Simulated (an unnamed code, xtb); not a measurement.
**C3H8AlClO: which of two structures lies lower**

Structure I: a singlet given by its coordinates. Structure II: a singlet given by its coordinates. Both are isolated molecules in the gas phase, relaxed with r2SCAN-D4/def2-SVP.

I (Å):

```tsv
atom	x (Å)	y (Å)	z (Å)
C	1.0995	-1.1613	1.0612
C	-1.1398	-1.8404	1.9806
C	-3.0579	-1.2202	-0.8728
Al	-1.9460	-0.6891	0.6266
Cl	-1.5848	1.3855	0.9951
O	-0.2328	-1.5823	0.7947
H	1.6335	-1.9592	1.6015
H	1.5875	-0.9786	0.0936
H	1.1041	-0.2321	1.6561
H	-1.2315	-2.9283	2.1105
H	-0.6932	-1.3729	2.8724
H	-2.8012	-0.6624	-1.7891
H	-4.1243	-1.0214	-0.6699
H	-2.9628	-2.2963	-1.0938
```

Close contacts (Å): C1–O6 1.42, C2–Al4 1.95, C2–O6 1.52, C3–Al4 1.94, Al4–Cl5 2.14, Al4–O6 1.94, C1–H7 1.10, C1–H8 1.10, C1–H9 1.10, C2–H10 1.10, C2–H11 1.10, C3–H12 1.10, C3–H13 1.10, C3–H14 1.10.

II (Å):

| atom | x (Å) | y (Å) | z (Å) |
| --- | --- | --- | --- |
| C | -1.4827 | -2.7282 | 2.7975 |
| C | -0.7254 | 0.1183 | -0.6443 |
| C | -0.3427 | -3.2793 | -0.7609 |
| Al | -0.7846 | -1.6237 | 0.2052 |
| Cl | 1.4147 | -2.9000 | -0.1976 |
| O | -1.3001 | -1.7496 | 1.8233 |
| H | -1.4301 | -3.7596 | 2.3931 |
| H | -2.4698 | -2.6131 | 3.2821 |
| H | -0.7157 | -2.6461 | 3.5904 |
| H | -0.4289 | 0.9038 | 0.0699 |
| H | -1.7145 | 0.4054 | -1.0416 |
| H | -0.0168 | 0.1442 | -1.4884 |
| H | -0.2917 | -3.3223 | -1.8575 |
| H | -0.5672 | -4.2759 | -0.3562 |

Close contacts (Å): C1–O6 1.39, C2–Al4 1.94, C3–Al4 1.97, C3–Cl5 1.88, Al4–Cl5 2.57, Al4–O6 1.70, C1–H7 1.11, C1–H8 1.11, C1–H9 1.11, C2–H10 1.10, C2–H11 1.10, C2–H12 1.10, C3–H13 1.10, C3–H14 1.10.

**Question.** Estimate which is lower in electronic energy at CCSD(T)/def2-SVP + ΔMP2/def2-TZVPP, and by roughly how much.

**Answer.** The CCSD(T)/def2-SVP + ΔMP2/def2-TZVPP calculation puts structure I lower, by 28.5 kJ/mol.

How the difference moves with the method:

| level | geometry | E(II) − E(I) (kJ/mol) | departure from the last row (kJ/mol) | job, with rough time for the two |
| --- | --- | --- | --- | --- |
| r2SCAN-D4/def2-SVP | r2SCAN-D4/def2-SVP | +41.9 | +13.4 | optimisation, 4.1 min |
| HF/def2-SVP | r2SCAN-D4/def2-SVP | +44.2 | +15.6 | part of the CCSD(T) run |
| MP2/def2-SVP | r2SCAN-D4/def2-SVP | +45.1 | +16.6 | part of the CCSD(T) run |
| CCSD(T)/def2-SVP | r2SCAN-D4/def2-SVP | +44.0 | +15.4 | single point |
| CCSD(T)/def2-SVP + ΔMP2/def2-TZVPP | r2SCAN-D4/def2-SVP | +28.5 |  | single point, 79 s |

None of the levels shown reverses the order. The largest departure from CCSD(T)/def2-SVP + ΔMP2/def2-TZVPP is that of MP2/def2-SVP, 16.6 kJ/mol. Levels run at GFN2-xTB geometries aren't shown. The last row adds to CCSD(T) the change of the MP2 difference between the two basis sets, here −15.4 kJ/mol, a large step that makes the value less sure.

With thermal terms from frequencies at re-optimised GFN2-xTB minima (ideal gas, soft modes damped towards free rotors, one conformer each, 298.15 K, 1 atm): the zero-point term adds −3.0 kJ/mol; ΔH is +27.2 and ΔG +22.8 kJ/mol.

The correlated steps freeze 14 core orbitals. Codes used: unnamed code, xtb 6.7.1; the last row on 2 threads of Arm Neoverse V1 on a shared host.

Wall-clock times with 14 atoms in the input: unnamed code (10 runs), 0.26 s to 2.5 min each. They ran on 2 threads of Arm Neoverse V1. The machines were shared, so the times are rough. The unnamed code was a development build.
